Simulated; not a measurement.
C$_{2}$H$_{6}$BN, SMILES `CN1BC1` at its PBE0-D4/def2-TZVP geometry, where that method's forces vanish. The species carries charge 0 and has multiplicity 1.

```xyz
10

C    -0.1859    0.9740   -0.9802
N    -0.1764   -0.1363   -0.0931
B    -0.5388   -1.3148    0.4313
C     0.6174   -0.4915    1.0853
H    -0.3916    1.9032   -0.4383
H     0.7838    1.0832   -1.4773
H    -0.9559    0.8344   -1.7411
H    -1.2775   -2.2342    0.3260
H     0.4576    0.1150    1.9789
H     1.6673   -0.7329    0.9085
```

What forces (eV/Å) does PBE-D4/def2-TZVPP give on these atoms? (An estimate is asked.)

The calculation gave: 
```
C1  -0.019  0.045 -0.058
N2  -0.076  0.236 -0.272
B3  -0.214 -0.445  0.110
C4   0.174 -0.043  0.232
H5  -0.034  0.208  0.106
H6   0.207  0.039 -0.107
H7  -0.160 -0.018 -0.166
H8  -0.082 -0.097 -0.016
H9  -0.025  0.127  0.199
H10  0.230 -0.052 -0.027
```

Wall times of runs on this molecule (10 atoms): PBE0-D4/def2-TZVPP single point, 2.2 s; PBE0-D4/def2-TZVP vibrational analysis, 1.7 min. They ran on 2 threads of Arm Neoverse V2. The hosts were shared, and the program was a development build.
